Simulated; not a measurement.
Reactions of `C#CC(C)[SiH3]`.

Calculated with an electronic-structure code (gas phase, PBE0-D4/def2-TZVP geometries, no zero-point term in ΔE). CBS: MP2 limit from def2 TZ/QZ plus the TZ coupled-cluster correction, frozen cores. This one scheme is used for every species. DFT in def2-TZVPP. Each species was taken in one conformer, which may not be the lowest.

```csv
reaction,PBE-D4 (kJ/mol),B2PLYP (kJ/mol),PBE0-D4 (kJ/mol),CCSD(T)/CBS(def2) (kJ/mol)
`C#CC(C)[SiH3]` + CH₃SH → `C#CSC` + `CC[SiH3]`,2,6,7,12
`C#CC(C)[SiH3]` + NH₃ → `C#CN` + `CC[SiH3]`,32,36,33,47
`C#CC(C)[SiH3]` → `C#CC[SiH2]C`,-51,-50,-51,-49
`C#CC(C)[SiH3]` → `[SiH3]C1=CCC1`,-40,-17,-44,-22
`C#CC(C)[SiH3]` → `C=C1CC1[SiH3]`,-13,13,-14,13
`C#CC(C)[SiH3]` + `OBOCF` → `FCOBO[SiH3]` + `C#CCC`,-78,-98,-83,-94
`C#CC(C)[SiH3]` + H–F → `C#CC(F)[SiH3]` + CH₄,51,51,60,68
```

Largest T1 diagnostic: 0.013, for `FCOBO[SiH3]`.

Wall times of runs on species here: PBE0-D4/def2-TZVP vibrational analysis (14 runs), 1.2 s to 3.6 min each. They ran on 2 to 4 threads of various AMD EPYC, Arm Neoverse and Intel Xeon processors (where recorded). Some shared hosts; development build.
